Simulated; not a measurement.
One change: `[AlH2][O]CCCl` becomes `C=CC[O][AlH2]`.

PBE0-D4/def2-TZVP geometries, multiplicity 1. Each molecule was computed in one conformer, which needn't be the lowest.

```tsv
property	`[AlH2][O]CCCl`
size of the dipole moment (ωB97M-V/def2-TZVPP) / D	1.45
HOMO–LUMO gap (PBE/def2-TZVPP) / eV	4.91
LUMO energy (B3LYP/def2-TZVPP) / eV	-1.44
LUMO energy (PBE0/def2-TZVPP) / eV	-1.22
LUMO energy (PBE/def2-TZVPP) / eV	-1.98
LUMO energy (ωB97M-V/def2-TZVPP) / eV	0.36
```

What does the change do to each property? (Estimate.)

The calculation gave: 
| property | `C=CC[O][AlH2]` | shift |
| --- | --- | --- |
| size of the dipole moment (ωB97M-V/def2-TZVPP) / D | 0.81 | -0.64 |
| HOMO–LUMO gap (PBE/def2-TZVPP) / eV | 4.77 | -0.14 |
| LUMO energy (B3LYP/def2-TZVPP) / eV | -1.20 | 0.24 |
| LUMO energy (PBE0/def2-TZVPP) / eV | -0.98 | 0.24 |
| LUMO energy (PBE/def2-TZVPP) / eV | -1.75 | 0.23 |
| LUMO energy (ωB97M-V/def2-TZVPP) / eV | 0.60 | 0.24 |

With PBE0 the HOMO rises by 0.58 eV and the LUMO rises by 0.24 eV, so the gap narrows by about 0.34 eV. PBE moves the HOMO by 0.37 eV and ωB97M-V by 0.64 eV. Dipoles are sizes alone; their direction can turn.

B3LYP here is the variant with VWN-RPA as its local correlation; programs differ in this.

Positive LUMOs are unbound, so they and the gaps depend on the basis.

Wall times of runs on species here (11 to 12 atoms): PBE0-D4/def2-TZVPP single point (2 runs), 2.4 to 4.4 s each; wB97M-V/def2-TZVPP single point (2 runs), 9.5 to 14 s each; PBE0-D4/def2-TZVP relaxation (2 runs), 54 to 56 s each; PBE0-D4/def2-TZVP vibrational analysis, 3.1 min. They ran on 4 threads of Arm Neoverse V1 or Arm Neoverse V2. The hosts were shared, so the times are rough. The program was a development build.
